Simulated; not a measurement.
Reactions of C2H7BN2Si, SMILES `CB[Si]1(N)C=N1`.

Program: an electronic-structure code. Geometries: PBE0-D4/def2-TZVP. ΔE: electronic, gas phase. CCSD(T)/CBS adds triple-zeta CCSD(T) − MP2 to the extrapolated MP2 energy (def2 sets, frozen cores). This one scheme is used for every species. Functionals use def2-TZVPP. For Ga outer-core shells are correlated without core-valence functions, which leaves a few kJ/mol of doubt a bond. Scalar relativity is left out up to krypton. Each species was taken in one conformer, which may not be the lowest.

```tsv
reaction	CCSD(T)/CBS(def2) (kcal/mol)
`CB[Si]1(N)C=N1` + `[CH3][GaH][F]` → `C[BH][GaH][CH3]` + `N[Si]1(F)C=N1`	-5.0
`CB[Si]1(N)C=N1` + `CC(=O)O` → `N[SiH]1C=N1` + `CBOC(C)=O`	-29.0
`CB[Si]1(N)C=N1` + H–F → `N[Si]1(F)C=N1` + `BC`	?
`CB[Si]1(N)C=N1` + H₂ → `N[SiH]1C=N1` + `BC`	-5.6
```

(1) Fill in the missing values. (Estimate.)

Largest T1 diagnostic: 0.018, for `CB[Si]1(N)C=N1`.

## Answers

(1) The program gave: `CB[Si]1(N)C=N1` + H–F → `N[Si]1(F)C=N1` + `BC`: -33.2 kcal/mol.

Wall-clock times of runs on species here: PBE0-D4/def2-TZVP vibrational analysis (8 runs), 0.15 s to 1.9 min each. They ran on 2 to 4 threads of various Arm Neoverse and Intel Xeon processors (where recorded). Some shared hosts; development build.
